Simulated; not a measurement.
Valence configurations of the fermium ion Fm2+ (all share [Rn]). All-electron calculation, Dirac Kohn-Sham, PBE, spin-unpolarised, spherical densities, finite nucleus; open shells fill j = l - 1/2 first; Fermi nuclear charge, rms radius 5.89 fm (estimated from 0.836 A^(1/3) + 0.57 fm). Program: a radial shooting solver on a logarithmic mesh with Libxc functionals. Energies are relative to 5f12; eigenvalues in eV.

[
 {"valence": "5f12", "E (eV)": "0.000", "e(5f5/2)": "-20.491", "e(5f7/2)": "-18.527", "e(6d3/2)": "-", "e(7p1/2)": "-", "e(7s1/2)": "-"},
 {"valence": "5f11 6d1", "E (eV)": "6.365", "e(5f5/2)": "-24.820", "e(5f7/2)": "-22.757", "e(6d3/2)": "-14.993", "e(7p1/2)": "-", "e(7s1/2)": "-"},
 {"valence": "5f11 7p1", "E (eV)": "9.545", "e(5f5/2)": "-27.692", "e(5f7/2)": "-25.619", "e(6d3/2)": "-", "e(7p1/2)": "-13.429", "e(7s1/2)": "-"},
 {"valence": "5f10 6d2", "E (eV)": "15.600", "e(5f5/2)": "-29.298", "e(5f7/2)": "-27.136", "e(6d3/2)": "-16.397", "e(7p1/2)": "-", "e(7s1/2)": "-"},
 {"valence": "5f11 7s1", "E (eV)": "4.850", "e(5f5/2)": "-26.639", "e(5f7/2)": "-24.569", "e(6d3/2)": "-", "e(7p1/2)": "-", "e(7s1/2)": "-17.530"},
 {"valence": "5f10 6d1 7p1", "E (eV)": "19.664", "e(5f5/2)": "-32.255", "e(5f7/2)": "-30.084", "e(6d3/2)": "-18.450", "e(7p1/2)": "-13.973", "e(7s1/2)": "-"},
 {"valence": "5f11.5 7p0.5", "E (eV)": "4.124", "e(5f5/2)": "-24.030", "e(5f7/2)": "-22.012", "e(6d3/2)": "-", "e(7p1/2)": "-12.498", "e(7s1/2)": "-"},
 {"valence": "5f9 6d3", "E (eV)": "27.897", "e(5f5/2)": "-33.891", "e(5f7/2)": "-31.629", "e(6d3/2)": "-17.748", "e(7p1/2)": "-", "e(7s1/2)": "-"},
 {"valence": "5f11.5 6d0.5", "E (eV)": "2.838", "e(5f5/2)": "-22.634", "e(5f7/2)": "-20.620", "e(6d3/2)": "-14.268", "e(7p1/2)": "-", "e(7s1/2)": "-"},
 {"valence": "5f10 6d1 7s0.5 7p0.5", "E (eV)": "17.186", "e(5f5/2)": "-31.747", "e(5f7/2)": "-29.577", "e(6d3/2)": "-18.063", "e(7p1/2)": "-13.708", "e(7s1/2)": "-18.650"}
]

NIST lists [Rn] 5f12 as the ground configuration; this level of theory agrees among the configurations tried. The energies are those of spherical spin-averaged densities, not of single terms.

Timing: 10 timed runs behind this took 0.26 to 0.29 s of wall time each (median 0.28 s), on one thread of Arm Neoverse N1. The hosts were shared, so the times are rough.
